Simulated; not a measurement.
Species: Am73+. Configuration: [Ne] 3s2 3p4 3d4 4f2 (not the ground configuration). All-electron calculation, scalar-relativistic Kohn-Sham, r2SCAN, spin-polarised, spherical densities, finite nucleus; open shells are filled with parallel spins first (spin-orbit coupling, left out, can overturn this in heavy ions); meta-GGA in the generalised Kohn-Sham scheme; Fermi nuclear charge, rms radius 5.9048 fm. Program: a radial shooting solver on a logarithmic mesh with Libxc functionals.

Unscreened Slater integrals over Kohn-Sham orbitals (eV). They are taken over the spin-up orbitals. Empty in this configuration: 4s.

F0(4f,4f): 107.11
F2(4f,4f): 59.203
F4(4f,4f): 39.327
F6(4f,4f): 29.015
F0(4f,3d): 128.67
F2(4f,3d): 50.520
F4(4f,3d): 29.038
G1(4f,3d): 50.264
G3(4f,3d): 30.299
G5(4f,3d): 21.180
F0(4f,3p): 126.36
F2(4f,3p): 55.823
G2(4f,3p): 45.836
G4(4f,3p): 30.943
F0(4f,3s): 127.06
G3(4f,3s): 35.971
F0(4f,4s): 98.931
G3(4f,4s): 30.345
F0(3d,3d): 199.55
F2(3d,3d): 103.32
F4(3d,3d): 66.884
F0(3d,3p): 185.89
F2(3d,3p): 89.133
G1(3d,3p): 94.736
G3(3d,3p): 63.638
F0(3d,3s): 188.03
G2(3d,3s): 78.038
F0(3d,4s): 117.39
G2(3d,4s): 11.778
F0(3p,3p): 178.30
F2(3p,3p): 88.586
F0(3p,3s): 179.66
G1(3p,3s): 116.95
F0(3p,4s): 115.13
G1(3p,4s): 12.319
F0(3s,3s): 181.49
F0(3s,4s): 115.55
G0(3s,4s): 9.4894
F0(4s,4s): 94.399

Derived for the open shells (J is the average intra-shell exchange parameter used in DFT+U). 3p: J = F2/5 = 17.72 eV. 3d: Racah B = F2/49 - 5 F4/441 = 1.350 eV, C = 35 F4/441 = 5.308 eV, C/B = 3.93, F4/F2 = 0.647, J = (F2 + F4)/14 = 12.16 eV. 4f: F4/F2 = 0.664, F6/F2 = 0.490, J = (286 F2 + 195 F4 + 250 F6)/6435 = 4.950 eV.

Timing: the calculation behind this needed 0.13 s of wall time on one thread of Arm Neoverse V2. The host was shared with other jobs.
